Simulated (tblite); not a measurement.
C6H8, singlet, geometry from GFN2-xTB; GFN1-xTB with ALPB(water) run with tblite.

tblite was given this input:
```
$ tblite run mol.xyz --method gfn1 --charge 0 --spin 0 --alpb water --json tblite.json --no-restart

# file mol.xyz
14

C      0.33415403    -1.32094912     0.37025126
C      1.34641342    -0.52637671     0.03031447
C      1.12170147     0.88666805    -0.21546712
C     -0.11301375     1.35323081    -0.38684073
C     -1.29270643     0.42569228    -0.37438804
C     -1.04916727    -0.76755513     0.55007034
H      0.48430172    -2.36848684     0.58687686
H      2.35391142    -0.90435261    -0.06299487
H      1.98251912     1.53737759    -0.26231479
H     -0.30020542     2.39536091    -0.60068737
H     -1.45672544     0.07023329    -1.39983198
H     -2.19481983     0.95787436    -0.06778948
H     -1.79744996    -1.54065932     0.36728094
H     -1.15582054    -0.45160844     1.59581954
```

**Question.** What does tblite print? Leave out banner, timings and long lists.

**Answer.** 
```
xTB calculator
 | screened Coulomb repulsion
 | Coulomb electrostatics
 |  * isotropic Klopman-Ohno-Mataga-Nishimoto electrostatics
 |  * onsite third-order electrostatics
 | DFT-D3(BJ) dispersion correction
 | Interactions (3)
 | [1] alpb/gbsa reaction field model
 | [2] cds contribution to solvation
 | [3] empirical free energy shift and standard state/solvent correction

halogen bonding energy    0.0000000000000E+00 Eh
repulsion energy          2.9342153465052E-01 Eh
dispersion energy        -5.4165196681311E-03 Eh
interaction energy        1.7122016432941E-03 Eh
number of electrons       3.2000000000000E+01 e
integral cutoff           1.9731147476801E+01 bohr

------------------------------------------------------------
  cycle        total energy    energy error   density error
------------------------------------------------------------
      1     -16.95719879792  -1.7246916E+01   6.3826311E-01
      2     -16.95757662887  -3.7783095E-04   3.8252661E-01
      3     -16.95753532644   4.1302435E-05   6.1553494E-03
      4     -16.95759925553  -6.3929098E-05   7.7307999E-04
      5     -16.95760043043  -1.1748917E-06   1.0462620E-04
      6     -16.95760044124  -1.0818265E-08   3.0952127E-05
      7     -16.95760044158  -3.3224268E-10   7.0424020E-06
------------------------------------------------------------

electronic energy        -1.7247317658202E+01 Eh
total energy             -1.6957600441577E+01 Eh

Post processing:
 | Mayer-Wiberg bond orders

[Info] JSON dump of results written to 'tblite.json'
```
